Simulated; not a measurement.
C2H6BF3O, charge -1, doublet, at the geometry of the source list (a state made from the parent by changing its charge; the spin is typed, not shown lowest) (a gas-phase anion, which may not be bound at this level); the program with PBE0/STO-3G.

The input:
Input:
```yaml
crystal:
  periodic: [false, false, false]
  atoms:
    - {symbol: B, position_ang: [-0.84490000, -0.56930000, 1.19510000]}
    - {symbol: F, position_ang: [-0.12640000, 0.22900000, 2.01150000]}
    - {symbol: F, position_ang: [-0.59430000, -1.87640000, 1.32960000]}
    - {symbol: F, position_ang: [-2.13210000, -0.22540000, 1.07980000]}
    - {symbol: C, position_ang: [1.11390000, -0.68050000, -0.54940000]}
    - {symbol: O, position_ang: [-0.21590000, -0.20410000, -0.36920000]}
    - {symbol: C, position_ang: [-0.34680000, 1.18180000, -0.66980000]}
    - {symbol: H, position_ang: [1.80810000, -0.16810000, 0.12210000]}
    - {symbol: H, position_ang: [1.10740000, -1.74470000, -0.32300000]}
    - {symbol: H, position_ang: [1.40880000, -0.52090000, -1.58830000]}
    - {symbol: H, position_ang: [-0.10490000, 1.34040000, -1.72240000]}
    - {symbol: H, position_ang: [0.31000000, 1.78400000, -0.03640000]}
    - {symbol: H, position_ang: [-1.38290000, 1.45430000, -0.47960000]}
basis:
  gaussian:
    orbitals: STO-3G
    symmetry_tolerance_ang: 0.01
hamiltonian:
  xc: pbe0
total_charge: -1
magnetization: {spin_polarized: true, initial_magnetization: 1}
```

The log (banner, timings and long lists left out):

```
Functional definition: PBE0
597 factors; integrals over basis functions are off by at most 3.5e-5 eV
mean field evaluation 1: about -12847.2275 eV, gradient 1.3e1 eV
mean field evaluation 2: about -12847.8734 eV, gradient 1.0e1 eV
mean field evaluation 4: about -12848.4724 eV, gradient 7.6e-1 eV
mean field evaluation 8: about -12848.5299 eV, gradient 2.9e-2 eV
mean field -12848.52994534 eV, -472.1747664448 hartree, gradient 4.7e-5 eV, S^2 0.753262; 0 other end points of the search recorded, 0 dependent functions left out
reference -12848.52996091 eV, -472.1747670169 hartree; 30, 29 occupied and 11, 12 virtual orbitals, 597 factors
Total energy: -12848.52996091 eV, -472.1747670169 hartree
```
